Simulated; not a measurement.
Nudged elastic band run: H$_{3}$OSeSi, charge +1

Input file:

```yaml
crystal:
  periodic: [false, false, false]
  atoms:
    - { symbol: O, position_ang: [-0.840866, -1.555179, -0.074396] }
    - { symbol: Se, position_ang: [-0.4567, -0.35479, 1.21607] }
    - { symbol: Si, position_ang: [0.751763, 0.938776, -0.080809] }
    - { symbol: H, position_ang: [-1.810631, -1.66533, -0.11657] }
    - { symbol: H, position_ang: [0.862696, 0.597955, -1.513692] }
    - { symbol: H, position_ang: [1.493729, 2.038569, 0.569388] }
total_charge: 1
basis:
  gaussian: { orbitals: def2-SVP }
hamiltonian:
  xc: b3lyp
  dispersion: d4
neb:
  order_check: false
  images: 5
  f_tol: 0.05
  max_iterations: 60
  final_atoms:
    - { symbol: O, position_ang: [-1.3526842, -1.12724397, -0.18301654] }
    - { symbol: Se, position_ang: [-0.57523887, -0.25522552, 1.1920564] }
    - { symbol: Si, position_ang: [0.80938343, 0.88935867, -0.06787257] }
    - { symbol: H, position_ang: [-1.29907659, -2.0875613, -0.01053748] }
    - { symbol: H, position_ang: [0.82395875, 0.62629116, -1.52116064] }
    - { symbol: H, position_ang: [1.59364848, 1.95438196, 0.59052182] }
  initial_path:
    images:
      - { positions_ang: [[-0.840866, -1.555179, -0.074396], [-0.4567, -0.35479, 1.21607], [0.751763, 0.938776, -0.080809], [-1.810631, -1.66533, -0.11657], [0.862696, 0.597955, -1.513692], [1.493729, 2.038569, 0.569388]] }
      - { positions_ang: [[-0.8368855, -1.57146235, -0.02524951], [-0.43080466, -0.38725219, 1.26900775], [0.73627426, 0.90695823, -0.06898234], [-1.75032583, -1.55300821, -0.20754333], [0.82436106, 0.56811825, -1.49609697], [1.45737168, 2.03664727, 0.5288554]] }
      - { positions_ang: [[-0.83290501, -1.5877457, 0.02389699], [-0.40490933, -0.41971438, 1.3219455], [0.72078552, 0.87514046, -0.05715569], [-1.69002066, -1.44068642, -0.29851667], [0.78602611, 0.53828151, -1.47850194], [1.42101436, 2.03472554, 0.48832281]] }
      - { positions_ang: [[-0.82892451, -1.60402905, 0.07304348], [-0.37901399, -0.45217657, 1.37488324], [0.70529678, 0.84332269, -0.04532903], [-1.62971549, -1.32836463, -0.38949], [0.74769117, 0.50844476, -1.46090691], [1.38465704, 2.0328038, 0.44779021]] }
      - { positions_ang: [[-1.00351108, -1.44510069, -0.01230986], [-0.44442228, -0.38652622, 1.31394096], [0.73999233, 0.85866802, -0.05284354], [-1.51950252, -1.58143018, -0.26317249], [0.7731137, 0.54772689, -1.48099149], [1.45432086, 2.00666319, 0.49536742]] }
      - { positions_ang: [[-1.17809764, -1.28617233, -0.0976632], [-0.50983058, -0.32087587, 1.25299868], [0.77468788, 0.87401335, -0.06035805], [-1.40928956, -1.83449574, -0.13685498], [0.79853623, 0.58700903, -1.50107607], [1.52398467, 1.98052258, 0.54294462]] }
      - { positions_ang: [[-1.3526842, -1.12724397, -0.18301654], [-0.57523887, -0.25522552, 1.1920564], [0.80938343, 0.88935867, -0.06787257], [-1.29907659, -2.0875613, -0.01053748], [0.82395875, 0.62629116, -1.52116064], [1.59364848, 1.95438196, 0.59052182]] }
```

Launched with:

```bash
$ dft run input.yaml --threads 1 --pin off --max-ram 2048MiB --backend cpu --events-out ev --progress --plain --runs-dir out
```

Output, in part (warnings, iteration lines, the closing report on the highest movable image, with atoms numbered from 0):

```
NEB end point (image 0): max|allowed force component| = 3.021e-3 eV/Å (the criterion of neb.relax_end_points is 1.000e-2)
NEB end point (image 6): max|allowed force component| = 9.853e-3 eV/Å (the criterion of neb.relax_end_points is 1.000e-2)
NEB iter   1: max|band force component| = 6.483e1 eV/Å  barrier→ = 10.9231 eV  barrier← = 10.9231 eV  Δτ_max = 0.1984 Å  (188 SCF iters)
NEB iter   2: max|band force component| = 3.347e1 eV/Å  barrier→ = 5.1400 eV  barrier← = 5.1399 eV  Δτ_max = 0.1944 Å  (143 SCF iters)
NEB iter   3: max|band force component| = 1.735e1 eV/Å  barrier→ = 2.0001 eV  barrier← = 2.0001 eV  Δτ_max = 0.2000 Å  (146 SCF iters)
NEB iter   4: max|band force component| = 7.141e0 eV/Å  barrier→ = 0.6466 eV  barrier← = 0.6466 eV  Δτ_max = 0.1956 Å  (145 SCF iters)
NEB iter   5: max|band force component| = 3.651e0 eV/Å  barrier→ = 0.2493 eV  barrier← = 0.2493 eV  Δτ_max = 0.1913 Å  (141 SCF iters)
NEB iter   6: max|band force component| = 1.962e0 eV/Å  barrier→ = 0.1121 eV  barrier← = 0.1121 eV  Δτ_max = 0.1904 Å  (142 SCF iters)
NEB iter   7: max|band force component| = 2.148e0 eV/Å  barrier→ = 0.1796 eV  barrier← = 0.1796 eV  Δτ_max = 0.0919 Å  (138 SCF iters)
NEB iter   8: max|band force component| = 1.718e0 eV/Å  barrier→ = 0.1903 eV  barrier← = 0.1903 eV  Δτ_max = 0.0439 Å  (131 SCF iters)
NEB iter   9: max|band force component| = 7.676e-1 eV/Å  barrier→ = 0.0863 eV  barrier← = 0.0863 eV  Δτ_max = 0.0876 Å  (129 SCF iters)
NEB iter  10: max|band force component| = 5.873e-1 eV/Å  barrier→ = 0.0310 eV  barrier← = 0.0310 eV  Δτ_max = 0.0884 Å  (142 SCF iters)
NEB iter  11: max|band force component| = 2.300e-1 eV/Å  barrier→ = 0.0318 eV  barrier← = 0.0318 eV  CI = image 3  Δτ_max = 0.0291 Å  (139 SCF iters)
NEB iter  12: max|band force component| = 4.908e-2 eV/Å  barrier→ = 0.0304 eV  barrier← = 0.0304 eV  CI = image 3  Δτ_max = 0.0000 Å  (262 SCF iters)
Total energy: -75303.82485406 eV, -2767.3645206209 hartree
Atom 0 at    -1.069983    -1.316919    -0.250063 Å, force    -0.015977    -0.015265    -0.011050 eV/Å
Atom 1 at    -0.499866    -0.310422     1.133534 Å, force     0.006982     0.011506     0.004590 eV/Å
Atom 2 at     0.811581     0.941651    -0.088566 Å, force     0.013217     0.000332     0.003034 eV/Å
Atom 3 at    -1.685945    -1.989718     0.097936 Å, force     0.000232    -0.002633     0.003032 eV/Å
Atom 4 at     0.898015     0.686549    -1.540725 Å, force     0.003092     0.010318     0.009843 eV/Å
Atom 5 at     1.546188     1.988859     0.647875 Å, force    -0.007546    -0.004259    -0.009449 eV/Å
Dipole moment:     0.392083     0.409762    -0.176557 e Å
```

It converged. A vibrational analysis at the climbing image gives one clearly imaginary mode, 228i cm⁻¹: a first-order saddle point. Limits of this set-up: the dipole of an ion depends on the origin.

Final band (atoms are numbered from 1 in the order of the input):

```json
{"image": "0", "path coordinate (Å)": "0.00", "energy (kJ/mol)": "0.0", "dihedral H4–O1–Se2–Si3 (°)": "-126"}
{"image": "1", "path coordinate (Å)": "0.20", "energy (kJ/mol)": "0.7", "dihedral H4–O1–Se2–Si3 (°)": "-142"}
{"image": "2", "path coordinate (Å)": "0.41", "energy (kJ/mol)": "2.2", "dihedral H4–O1–Se2–Si3 (°)": "-161"}
{"image": "3", "path coordinate (Å)": "0.61", "energy (kJ/mol)": "2.9", "dihedral H4–O1–Se2–Si3 (°)": "179"}
{"image": "4", "path coordinate (Å)": "0.81", "energy (kJ/mol)": "2.0", "dihedral H4–O1–Se2–Si3 (°)": "159"}
{"image": "5", "path coordinate (Å)": "1.01", "energy (kJ/mol)": "0.6", "dihedral H4–O1–Se2–Si3 (°)": "141"}
{"image": "6", "path coordinate (Å)": "1.21", "energy (kJ/mol)": "0.0", "dihedral H4–O1–Se2–Si3 (°)": "126"}
```

Run time: 2.8 min on 1 thread of Arm Neoverse V1 (shared host), peak memory 0.26 GiB.
